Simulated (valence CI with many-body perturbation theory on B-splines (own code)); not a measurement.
Values are calculated unless marked as measured or tabulated.
Sg²⁺: what each term of the Hamiltonian does

Method: valence CI with perturbative core correlation (CI+MBPT): four valence electrons over a frozen Dirac-Fock core [Rn] 5f14, a basis of 9 s, 9 p, 10 d, 8 f, 5 g, 3 h, 1 i functions for each j, with the one-electron correlation potential Σ1 (screened to all orders), the two-electron term Σ2, the three-electron term Σ3, Breit, model QED; selected single and double excitations, second order for the rest, scaled by the run's own slope (own B-spline code, finite nucleus).

No measured levels were compared; by estimate terms of the open shell hold to 2 to 4 % of their energy, and close levels can change places; different configurations can be misplaced against each other by 1,000 to 8,000 cm⁻¹. Core correlation moves these levels by up to 13000 cm⁻¹, and in measured spectra 5 to 20 % of such shifts remained as error; rates that hang on mixing are uncertain with them. Among the levels kept, up to 310 cm⁻¹ of a level comes from second order outside the variational space, and about a tenth of that is noise between levels of different J, which matters for small intervals.

Each rung adds one term. CI alone is the Dirac-Coulomb CI over the frozen core; QED comes last and gives the full result, which names the levels. Energies are above 6d3 7s 5F_1 on the same rung, in cm⁻¹. A blank means that the level has no clear partner on that rung.

Names give the largest LS component (configuration and term), which can be under half, so a name can repeat, a term be missing and a line seem to break the LS rules; names also repeat where a configuration has a term twice. Letters in brackets count levels of one name in rising energy.

| Level | CI alone |
| --- | --- |
| 6d4 3P_0 | 1388 |
| 6d3 7s 3P_1 | 5238 |
| 6d3 7s 5F_2 [b] | 5524 |
| 6d3 7s 5F_4 | 9928 |
| 6d3 7s 5F_5 | 12631 |
| 6d3 7s 5P_2 [a] | 13288 |
| 6d3 7s 3G_3 | 17018 |
| 6d3 7s 3D_1 [a] | 18934 |

What do these energies become with core correlation, Breit and QED?

6d4 3P_0 2345 (+957); 6d3 7s 3P_1 8074 (+2836); 6d3 7s 5F_2 [b] 8868 (+3344); 6d3 7s 5F_4 12524 (+2596); 6d3 7s 5F_5 15617 (+2986); 6d3 7s 5P_2 [a] 16238 (+2950); 6d3 7s 3G_3 19544 (+2526); 6d3 7s 3D_1 [a] 22452 (+3518).

How does the ionisation energy move along the ladder, and which term matters most?

CI alone 24.799, + Σ1 25.656, + Σ2 25.663, + Σ3 25.628, + Breit 25.612, + QED 25.583 eV. The largest step is Σ1, 0.857 eV. NIST lists 25.8 ± 0.5 eV (semi-empirical).

Run time: the run behind this took 8.1 min of wall time on one thread of Intel Xeon at 2.3 GHz. The host was shared with other jobs.
